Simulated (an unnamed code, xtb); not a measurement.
# Two structures of CH2AlInO

Structure I: a singlet given by its coordinates. Structure II: a singlet given by its coordinates. Both are isolated molecules in the gas phase, relaxed with r2SCAN-D4/def2-SVP.

I (Å):

```xyz
6

C     0.3872   -0.1573   -0.8380
Al    2.3597   -1.0772    0.1994
In   -1.2629    0.7888    0.5147
O     0.8202   -0.2645    0.5825
H     1.0144    0.5158   -1.4464
H     0.1784   -1.1293   -1.3158
```

Close contacts (Å): C1–Al2 2.41, C1–In3 2.33, C1–O4 1.49, Al2–O4 1.78, In3–O4 2.34, C1–H5 1.10, C1–H6 1.10.

II (Å):

```yaml
atoms:
  - { symbol: C, position_ang: [-0.3790, -1.0192, 1.1567] }
  - { symbol: Al, position_ang: [-0.4729, 1.9778, 0.2776] }
  - { symbol: In, position_ang: [-2.4265, -0.7294, 0.1382] }
  - { symbol: O, position_ang: [-0.2832, 0.3515, 0.8181] }
  - { symbol: H, position_ang: [0.4044, -1.6075, 0.6512] }
  - { symbol: H, position_ang: [-0.3270, -1.1618, 2.2487] }
```

Close contacts (Å): C1–In3 2.31, C1–O4 1.42, Al2–In3 3.34, Al2–O4 1.72, In3–O4 2.49, C1–H5 1.10, C1–H6 1.10.

Problem. Estimate which is lower in electronic energy at CCSD(T)/def2-TZVP, and by roughly how much.

Solution. The CCSD(T)/def2-TZVP calculation puts structure II lower, by 0.153 eV.

The same difference at several levels:

```csv
level,geometry,E(II) − E(I) (eV),departure from the last row (eV),"job, with rough time for the two"
r2SCAN-D4/def2-SVP,r2SCAN-D4/def2-SVP,−0.237,−0.085,"optimisation, 34 s"
HF/def2-TZVP,r2SCAN-D4/def2-SVP,−0.141,+0.011,part of the CCSD(T) run
MP2/def2-TZVP,r2SCAN-D4/def2-SVP,−0.147,+0.006,part of the CCSD(T) run
CCSD(T)/def2-TZVP,r2SCAN-D4/def2-SVP,−0.153,,"single point, 82 s"
```

None of the levels shown reverses the order. The largest departure from CCSD(T)/def2-TZVP is that of r2SCAN-D4/def2-SVP, 0.085 eV. Levels run at GFN2-xTB geometries aren't shown.

With harmonic frequencies from r2SCAN-D4/def2-SVP (ideal gas, rigid rotor, one conformer each, 298.15 K, 1 atm): the zero-point term adds +0.030 eV; ΔH is −0.127 and ΔG −0.125 eV.

The T1 diagnostic of structure II is large, so the coupled-cluster value is less sure. The correlated steps freeze 11 core orbitals; the filled d shell of In is correlated, in a basis made for valence electrons. Atoms past krypton carry core potentials in the def2 sets and no spin–orbit term is included. Programs: unnamed code; the last row on 2 threads of Arm Neoverse V2 on a shared host.
